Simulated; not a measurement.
The numbers below are computed, except where a source is named.
Lr3+, 100 electrons, occupied as [Rn] 5f14. Level of theory: Dirac Kohn-Sham, BLYP, spin-unpolarised, spherical densities, finite nucleus; Fermi nuclear charge, rms radius 5.95 fm (estimated from 0.836 A^(1/3) + 0.57 fm) (a radial shooting solver on a logarithmic mesh with Libxc functionals).

Spin-orbit splittings of the eigenvalues, e(l+1/2) - e(l-1/2), with zeta = 2 splitting/(2l+1) and mean radii in bohr:

| shell | occ. | splitting (eV) | zeta (eV) | <r> j=l-1/2 | <r> j=l+1/2 |
|---|---|---|---|---|---|
| 2p | 6 | 6832 | 4554 | 0.03732 | 0.04918 |
| 3p | 6 | 1620 | 1080 | 0.1149 | 0.1361 |
| 3d | 10 | 303.6 | 121.4 | 0.1165 | 0.1225 |
| 4p | 6 | 445.5 | 297.0 | 0.2620 | 0.3018 |
| 4d | 10 | 77.61 | 31.05 | 0.2947 | 0.3059 |
| 4f | 14 | 21.94 | 6.268 | 0.2873 | 0.2926 |
| 5p | 6 | 118.5 | 78.98 | 0.5498 | 0.6329 |
| 5d | 10 | 17.33 | 6.933 | 0.6868 | 0.7147 |
| 5f | 14 | 2.669 | 0.7627 | 0.9701 | 1.003 |
| 6p | 6 | 18.70 | 12.47 | 1.297 | 1.564 |

Cost: the run behind this took 0.28 s of wall time on one thread (processor not recorded).
